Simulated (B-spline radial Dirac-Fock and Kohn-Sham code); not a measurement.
## Characteristic X-ray lines: Bh¹³⁺

System: bohrium as Bh¹³⁺, [Rn] 5f8 (tabulated as the ground configuration, which this calculation does not bear out).

Model: Dirac-Fock ΔSCF + Breit + QED. Program: a radial atomic solver. A line energy is the difference of two single-hole energies; the list is a selection of electric-dipole transitions between resolved j subshells. The model has no electron correlation.

```
        line  energy (eV)  wavelength (Å)
        K-P3     168858.5        0.073425
        K-P2     168816.4        0.073443
        K-O3     168468.0        0.073595
        K-O2     168311.6        0.073663
 Kβ2' (K-N3)     167088.1        0.074203
Kβ2'' (K-N2)     166525.0        0.074454
  Kβ1 (K-M3)     162301.0        0.076392
  Kβ3 (K-M2)     160305.4        0.077342
  Kα1 (K-L3)     144381.5        0.085873
  Kα2 (K-L2)     136100.1        0.091098
       L1-P3      33804.5         0.36677
       L1-P2      33762.4         0.36723
 Lγ4 (L1-O3)      33414.0         0.37105
       L1-O2      33257.6         0.37280
       L2-P1      32674.4         0.37945
 Lγ6 (L2-O4)      32520.5         0.38125
       L2-O1      32109.6         0.38613
 Lγ3 (L1-N3)      32034.1         0.38704
 Lγ2 (L1-N2)      31471.0         0.39396
 Lγ1 (L2-N4)      31343.9         0.39556
```
